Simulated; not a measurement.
Relaxation of CH8FGaSi2 (13 atoms, charge 0, multiplicity 1), to a largest force component of 0.015 eV/Å in at most 40 steps.

All numbers below come from an electronic-structure code, RKS BLYP/def2-SVP.

```xyz
13
Properties=species:S:1:pos:R:3:forces:R:3
C -1.439 0.663 0.837 -1.43 2.25 0.24
Si -0.291 1.260 -0.493 0.21 2.45 -0.04
Ga 0.329 -1.407 0.472 -3.02 2.95 0.11
F -0.080 -2.495 1.536 -2.33 -6.83 6.48
Si 1.585 -0.717 -0.947 1.82 3.00 -3.70
H -2.240 1.521 0.998 1.10 -1.18 -0.14
H -0.909 0.509 1.770 0.10 -0.21 0.81
H -1.960 -0.201 0.484 -0.87 -1.22 -0.04
H 1.120 1.180 0.022 0.73 0.54 -0.55
H -0.434 0.464 -1.693 0.27 -0.43 -1.36
H 0.838 -1.917 -1.317 0.62 -1.46 -1.49
H 2.598 -0.359 -1.938 0.84 0.62 -1.07
H 2.209 -0.929 0.338 1.94 -0.47 0.75
```

Q: Where does it end, and by what steps?

A: The run ended unconverged. After 39 steps the energy has fallen by 7.697 eV; Ga3 moved furthest, 2.69 Å. Parted: Si2–Ga3, Ga3–Si5.

| step | energy less start (eV) | largest force component (eV/Å) | accepted |
| --- | --- | --- | --- |
| 0 | 0.0000 | 6.834 | yes |
| 2 | -3.6530 | 1.676 | yes |
| 4 | -4.7075 | 0.935 | yes |
| 6 | -5.1521 | 0.586 | yes |
| 8 | -5.3689 | 0.411 | yes |
| 10 | -5.7196 | 1.346 | yes |
| 12 | -6.9862 | 1.421 | yes |
| 14 | -7.4545 | 0.665 | yes |
| 16 | -7.5456 | 0.227 | yes |
| 18 | -7.5579 | 0.052 | yes |
| 20 | -7.5593 | 0.017 | yes |
| 22 | -7.5607 | 0.051 | yes |
| 24 | -7.5609 | 0.248 | no |
| 26 | -7.5631 | 0.091 | yes |
| 28 | -7.5648 | 0.213 | yes |
| 30 | -7.5712 | 0.244 | yes |
| 32 | -7.5909 | 0.269 | yes |
| 34 | -7.6315 | 0.221 | yes |
| 36 | -7.6751 | 0.264 | yes |
| 38 | -7.6887 | 0.390 | yes |
| 39 | -7.6967 | 0.027 | yes |

```xyz
13
Properties=species:S:1:pos:R:3
C -1.275 0.735 0.728
Si 0.064 1.084 -0.579
Ga -0.477 -3.826 1.335
F -0.066 -2.069 1.608
Si 1.591 -0.702 -0.900
H -1.846 1.657 0.962
H -0.820 0.334 1.653
H -1.984 -0.031 0.355
H 0.867 2.298 -0.190
H -0.578 1.391 -1.907
H 0.897 -1.989 -1.258
H 2.508 -0.374 -2.050
H 2.444 -0.935 0.312
```

Run time: 2.4 min on 2 threads of Intel(R) Xeon(R) Platinum 8375C CPU @ 2.90GHz (Ice Lake), on a shared host, peak memory 0.22 GiB.
